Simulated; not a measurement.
`[CH3][In]([F])[GeH3]` + `C#C[SiH2]C#N` → `[CH3][In]([F])[C]#N` + `C#C[SiH2][GeH3]`  (redistribution)

Computed with an electronic-structure code on PBE0-D4/def2-TZVP structures; ΔE is electronic, products minus reactants. CCSD(T)/CBS adds triple-zeta CCSD(T) − MP2 to the extrapolated MP2 energy (def2 sets, frozen cores). DFT in def2-TZVPP. Elements past krypton have def2 core potentials. For Ge, In outer-core shells are correlated without core-valence functions, which leaves a few kJ/mol of doubt a bond. Scalar relativity is left out up to krypton.

`[CH3][In]([F])[GeH3]`:

Cartesian coordinates in Å:
```
C -0.135 -2.224 0.231
In 0.193 -0.232 -0.477
F 0.908 -0.325 -2.314
Ge -0.050 2.240 0.260
H 0.603 -2.880 -0.230
H -1.132 -2.549 -0.072
H -0.060 -2.281 1.317
H 0.493 3.199 -0.808
H -1.531 2.570 0.516
H 0.712 2.481 1.577
```

`C#C[SiH2]C#N`:

Cartesian coordinates in Å:
```
C 1.192 1.467 -1.252
C 0.388 0.785 -0.670
Si -0.835 -0.231 0.197
C 0.066 -1.458 1.246
N 0.613 -2.229 1.905
H 1.906 2.070 -1.767
H -1.667 0.592 1.099
H -1.664 -0.996 -0.758
```

`[CH3][In]([F])[C]#N`:

```xyz
8

C    -0.548   -0.340   -1.375
In    0.159   -0.239    0.617
F     0.161   -1.869    1.682
C     0.918    1.329    1.809
N     1.323    2.231    2.402
H    -0.494    0.637   -1.851
H    -1.580   -0.692   -1.361
H     0.061   -1.058   -1.924
```

`C#C[SiH2][GeH3]`:

Cartesian coordinates in Å:
```
C 1.654 -0.635 -2.083
C 1.188 -0.006 -1.164
Si 0.436 0.892 0.232
Ge -1.389 -0.381 1.075
H 2.070 -1.185 -2.895
H 1.463 1.092 1.287
H -0.031 2.220 -0.243
H -2.441 -0.593 -0.025
H -0.899 -1.754 1.562
H -2.052 0.351 2.254
```

Q: Is it downhill or uphill in electronic energy at CCSD(T)/CBS, and by how much? (Estimate.)

A: Computed: Uphill: ΔE = +0.40 eV.

Q: What do these levels give: ωB97M-V, PBE-QIDH, r2SCAN, BHLYP, CCSD(T)/def2-SVP, MP2/def2-TZVPP? (Best estimate.)

A: Computed: ωB97M-V 0.39, PBE-QIDH 0.37, r2SCAN 0.42, BHLYP 0.44, CCSD(T)/def2-SVP 0.38, MP2/def2-TZVPP 0.39 eV.

Largest T1 diagnostic among the species: 0.015.

Leaving LDA and LC-ωPBE aside and taking each functional with its dispersion term where it has one, the values, not all of them listed here, spread over 0.12 eV, from ωB97X-V to BLYP-D4. From BLYP to BHLYP (50 % exact exchange), in def2-TZVPP and without D4, ΔE moves by −0.05 eV.

Wall-clock times of runs on species here (8 to 10 atoms): BLYP-D4/def2-TZVPP single point (4 runs), 2 to 3.4 s each; PBE0-D4/def2-TZVPP single point (4 runs), 3.2 to 6 s each; B97M-V/def2-TZVPP single point (4 runs), 7.5 to 13 s each; wB97X-V/def2-TZVPP single point (4 runs), 9 to 12 s each; PBE0-D4/def2-TZVP relaxation (4 runs), 22 to 48 s each; PBE0-D4/def2-TZVP vibrational analysis (4 runs), 2 to 4.8 min each. They ran on 2 to 4 threads of Arm Neoverse N1 or Arm Neoverse V2 (where recorded). Some hosts were shared with other jobs. The program was a development build.
